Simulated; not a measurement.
The gradient vanishes at this geometry of Hf3O.

```xyz
4

Hf    -0.1654    -0.2866     1.5958
Hf     1.4624    -0.0634    -0.7080
Hf    -0.7861     1.2346    -0.7081
O     -0.5109    -0.8847    -0.1798
```
Charge 0, spin multiplicity 1.

**Question.** Is this stationary point a minimum or a saddle point for PBE0-D3(BJ)/def2-TZVP with def2 ECPs, restricted? Give the evidence from the Hessian.

**Answer.** First-order saddle, 112i cm⁻¹. Modes (cm⁻¹): 112i, 131, 150, 184, 286, 643. The lowest imaginary mode moves mainly O4. Stepping along it and relaxing lowers the energy by 3.54 kJ/mol: the network is kept, and the end is three-dimensional, 6 bonds (3 Hf with 3 neighbours, 1 O with 3 neighbours) (that point against this one: Hf–O 1.91/2.03/2.48 against 1.91/2.20 Å; sorted bond angles differing by up to 9°; Hf–Hf–Hf–O torsions 48/54/81° against 49/65°), and the point group is then C1 (minimum). The finite-difference Hessian keeps the D3 coordination weights fixed. Another start of this set ends 85.9 kJ/mol lower than the final point (three-dimensional, 5 bonds (1 Hf with 2 neighbours, 2 Hf with 3 neighbours, 1 O with 2 neighbours); Cs). Spin–orbit coupling is left out, which matters for heavy atoms. The multiplicity was held at 1; other spin states were not compared, and one may lie lower.
